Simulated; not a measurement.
A nudged elastic band was laid between two geometries of Cl2FHSi (5 atoms, charge 0, multiplicity 1).

The calculation used RKS PBE-D4/def2-SVP.

```
movable images  : 9
climbing image  : yes
spring          : 5.0 eV/Å²
optimiser       : quadratic models (default)
start path      : through a guess of the saddle point
force threshold : 0.05 eV/Å
iteration limit : 60
end points      : relaxed
```

Initial state:

```xyz
5
Properties=species:S:1:pos:R:3
Si 0.303 -0.029 0.091
Cl 0.635 -0.037 2.116
H 1.593 0.000 -0.650
F -0.557 1.299 -0.276
Cl -0.799 -1.675 -0.450
```

Final state:

```xyz
5
Properties=species:S:1:pos:R:3
Si -0.264 -0.026 -0.936
Cl 1.480 -0.120 1.547
H 2.524 0.167 0.827
F -1.145 1.223 -0.312
Cl -1.420 -1.684 -0.293
```

Problem. Which bonds break or form, and what moves?

Solution. Bonds broken: Si1–Cl2, Si1–H3. Bonds formed: Cl2–H3. Cl2FHSi becomes ClFSi + ClH.

Problem. Give the energies along the band, and the barrier.

Solution. The forces met the threshold. The highest image is number 5 of 0 to 10, 2.62 eV above the first end and 0.45 eV above the last; the last end lies 2.17 eV above the first. A vibrational analysis at the climbing image gives one clearly imaginary mode, 767i cm⁻¹: a first-order saddle point. The orbitals stay closed-shell, which can raise the energy where a bond breaks towards radicals; this wasn't checked here.

```tsv
image	path coordinate (Å)	energy (eV)	Si1–Cl2 (Å)	Si1–H3 (Å)	Cl2–H3 (Å)
0	0.00	0.00	2.05	1.49	2.93
1	0.28	0.12	2.05	1.48	2.68
2	0.56	0.56	2.08	1.47	2.39
3	0.83	1.39	2.18	1.48	2.10
4	1.11	2.28	2.35	1.52	1.85
5	1.39	2.62	2.53	1.64	1.61
6	1.71	2.41	2.77	1.92	1.38
7	2.02	2.27	3.02	2.28	1.32
8	2.34	2.22	3.08	2.64	1.30
9	2.66	2.18	3.04	2.99	1.30
10	2.98	2.17	3.04	3.30	1.30
```

Problem. What is the geometry of the highest image?

Solution. 
```xyz
5
Properties=species:S:1:pos:R:3
Si 0.197 -0.013 -0.476
Cl 1.171 -0.046 1.858
H 1.635 0.030 0.315
F -0.800 1.275 -0.362
Cl -1.028 -1.687 -0.504
```

Problem. What are the harmonic wavenumbers there?

Solution. 767i, 102, 152, 245, 462, 565, 611, 870, 1549 cm⁻¹.

The band took 13 iterations and roughly 4 core-minutes.

The run took 3.7 min on 1 thread of Arm Neoverse V2 (shared host), peak memory 0.12 GiB.
